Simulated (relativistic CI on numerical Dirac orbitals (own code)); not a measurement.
Calculated at this level of theory: Dirac-Coulomb-Breit CI, separate exchange-only KLI orbitals for each configuration, model QED, unscaled Slater integrals (own radial code, finite nucleus).

CI space (outside the closed core [Kr] 4d10 4f14): 5s2.5p6.5d10, 5s2.5p6.5d9.5f, 5s2.5p6.5d9.6s, 5s2.5p6.5d9.5g, 5s2.5p5.5d10.5f, 5s2.5p6.5d9.6p, 5s2.5p5.5d10.5g, 5s.5p6.5d10.5f, 5s2.5p6.5d9.6d, 5s2.5p5.5d10.6s, 5s.5p6.5d10.5g, 5s2.5p6.5d9.6f, 5s2.5p6.5d9.7s, 5s2.5p5.5d10.6p, 5s2.5p6.5d9.7p, 5s2.5p6.5d9.6g, 5p6.5d10.5f2, 5p6.5d9.5f3, 5p6.5d9.5f2.6s, 5p6.5d9.5f2.5g, 5p5.5d10.5f3, 5p6.5d9.5f2.6p, 5p5.5d10.5f2.5g. Double excitations out of closed p, d and f shells are left out; levels of such configurations are missing from the list, as are those of other unlisted configurations, and high levels can miss mixing partners. These lack a partner that the ground configuration has and come out too high: 5s2.5p6.5d9.6d, 5s2.5p5.5d10.6s, 5s2.5p6.5d9.6f, 5s2.5p6.5d9.7s, 5s2.5p5.5d10.6p.

At this charge energies of transitions that change n are usually good to better than 1 %, and those within a shell (Δn = 0) to a few per cent.

Outline of the computed level scheme of Mc XXXVIII. Lowest level of each configuration: 5s2.5p6.5d10 1S_0 at 0.000 eV; 5s2.5p6.5d9.5f 3P°_0 at 210.041 eV; 5s2.5p6.5d9.6s 3D_3 at 259.628 eV; 5s2.5p6.5d9.6p 3P°_2 at 316.843 eV; 5s2.5p5.5d10.5f 3D_1 at 435.618 eV; 5s2.5p6.5d9.5g 3I_6 at 458.332 eV.

Some strong electric-dipole decays among the lowest 45 levels: 5s2.5p6.5d9.5f 1P°_1 → 5s2.5p6.5d10 1S_0 (1.2e+13 s⁻¹); 5s2.5p6.5d9.6p 3D°_1 → 5s2.5p6.5d10 1S_0 (3.8e+12 s⁻¹); 5s2.5p6.5d9.6p 1P°_1 → 5s2.5p6.5d10 1S_0 (3.7e+12 s⁻¹); 5s2.5p6.5d9.5g 3I_6 → 5s2.5p6.5d9.5f 3H°_5 (1.6e+12 s⁻¹); 5s2.5p6.5d9.5g 3I_7 → 5s2.5p6.5d9.5f 3H°_6 (1.5e+12 s⁻¹); 5s2.5p6.5d9.5g 3H_6 → 5s2.5p6.5d9.5f 3G°_5 (1.4e+12 s⁻¹); 5s2.5p6.5d9.5g 1H_5 → 5s2.5p6.5d9.5f 3G°_4 (1.3e+12 s⁻¹); 5s2.5p5.5d10.5f 3G_4 → 5s2.5p6.5d9.5f 3H°_5 (1.1e+12 s⁻¹).

LS names give the leading component of a level, which can be under half, so a name can repeat, a term be missing and a line seem to break the LS rules.

Cost: the run behind this took 5.3 s (wall time) on one thread of Arm Neoverse V1. The host was shared, so the time is rough.
